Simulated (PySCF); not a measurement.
Isopropyl sulfide, C₆H₁₄S.
Structure used (GFN2-xTB), in Å, numbered top down from 1:
```xyz
21
C6H14S angstrom
C      2.6169   -0.5988    0.6072
C      1.3736    0.2145    0.2873
C      1.7017    1.4594   -0.5201
S      0.2006   -0.8570   -0.6482
C     -1.4051   -0.0812   -0.1792
C     -2.3994   -0.3205   -1.3033
C     -1.8941   -0.6511    1.1420
H      2.3565   -1.4876    1.1769
H      3.1057   -0.9133   -0.3119
H      3.3158   -0.0003    1.1887
H      0.8578    0.4848    1.2125
H      2.2191    1.1828   -1.4358
H      0.7968    2.0013   -0.7878
H      2.3415    2.1240    0.0580
H     -1.2047    0.9893   -0.0830
H     -2.5623   -1.3872   -1.4394
H     -3.3509    0.1521   -1.0664
H     -2.0241    0.0908   -2.2372
H     -1.1511   -0.5167    1.9256
H     -2.8118   -0.1530    1.4503
H     -2.0913   -1.7153    1.0361
```

The closed-shell SCF was solved with PySCF and density fitting under several settings on one GFN2-xTB geometry (grid level 2 and gas phase unless stated).

```csv
settings,basis functions,SCF cycles,E (Eh),HOMO (eV),LUMO (eV),dipole (D)
"PBE0/def2-SVPD, IEF-PCM acetonitrile, level shift 0.3 Eh, energy threshold 1e-08 Eh",259,11,-634.5639,-6.34,0.63,2.79
BHandHLYP/pcseg-1,172,12,-635.0332,-7.29,1.90,1.79
```

Problem. Estimate the row for these settings: PBE0/ANO-RCC-VDZP, IEF-PCM chloroform.

Solution. 
```csv
settings,basis functions,SCF cycles,E (Eh),HOMO (eV),LUMO (eV),dipole (D)
"PBE0/ANO-RCC-VDZP, IEF-PCM chloroform",172,12,-634.6487,-6.18,0.48,2.32
```

Problem. Over all rows, what range does the HOMO–LUMO gap span?

Solution. From 6.66 eV (PBE0/ANO-RCC-VDZP, IEF-PCM chloroform) to 9.19 eV (BHandHLYP/pcseg-1). The functional of the narrowest has 25 % exact exchange, that of the widest 50 % exact exchange.

Problem. And the dipole moment?

Solution. From 1.79 D (BHandHLYP/pcseg-1) to 2.79 D (PBE0/def2-SVPD, IEF-PCM acetonitrile, level shift 0.3 Eh, energy threshold 1e-08 Eh); the largest is 1.56 times the smallest, and the median is 2.32 D.

Cycle counts include a coarse-grid stage where the run had one. ANO-RCC sets were contracted for a scalar-relativistic Hamiltonian, but ran non-relativistically here. The species at its GFN2-xTB geometry (one conformer only).

Wall time of the runs with 21 atoms in the input: BHandHLYP/pcseg-1 NMR shielding, 21 s; PBE0/ANO-RCC-VDZP indirect spin-spin coupling, 48 s; PBE0/def2-SVPD NMR shielding, 70 s. They ran on one thread of Intel Xeon Platinum 8488C. Each time covers all that its run computed. The hosts were shared with other jobs, which can slow a run.
